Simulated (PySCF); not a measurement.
**Spin states of LiAt⁺**

Unrestricted PBE0; basis Li cc-pVDZ, At cc-pVDZ-PP with ECP60; scalar-relativistic core potentials; PySCF 2.14. Outer shells of the fragments: Li+ closed shells only; At 5d10 6s2 6p5.

Followed along the bond (rough minima from three points):

```tsv
2Ms+1	unpaired	⟨S²⟩ at the start	R at minimum (Å)	Te (eV)
2	π ↑	0.75	2.84	0.00
2	σ ↑	0.75	3.23	0.75
4	σ ↑, π ↑↑	3.75	none in the scan	≤ 5.13
```

Solutions found at the starting distance of 2.810 Å, counted from the lowest of them; the search is not exhaustive and high or unbound solutions are not listed, so other states can lie among these:

```csv
2Ms+1,unpaired,term,E (eV),⟨S²⟩,⟨Lz²⟩,μ (D)
2,π ↑,²Π,0.00,0.75,1.00,-9.75
2,σ ↑,²Σ⁺,0.81,0.75,0.00,-10.12
4,"σ ↑, π ↑↑",⁴Σ⁻,5.82,3.75,0.00,-1.24
2,"σ ↓, π ↑↑",mixed,5.92,1.75,0.00,-0.78
4,"σ ↑↑, π ↑",⁴Π,6.19,3.75,1.00,-1.78
2,"σ ↑, π ↑↓",mixed,6.28,1.75,2.01,-1.04
```

A term symbol is given only where ⟨S²⟩ and ⟨Lz²⟩ are close to those of a pure state; real π, δ and φ orbitals otherwise mix terms. A positive dipole points towards At; it is taken about the centre of mass and depends on that origin.

Compare the gap between the two lowest followed solutions at the starting distance with the gap between their minima.

At PBE0 the second solution (doublet, unpaired electrons σ ↑) lies +0.81 eV from the first (doublet, unpaired electrons π ↑) at 2.810 Å and +0.75 eV at the minima; the two curves relax by different amounts, since their minima lie near 3.23 and 2.84 Å.

Spin–orbit coupling is left out, which matters for elements this heavy, above all for dissociation energies. Counting both spins, an empty level lies below a filled one in some of these solutions, because spin and occupation are held.

Run time: the PySCF run behind this (2 atoms in its input) took 7.8 s on one thread of Arm Neoverse N1. The host was shared with other jobs, which can slow a run.
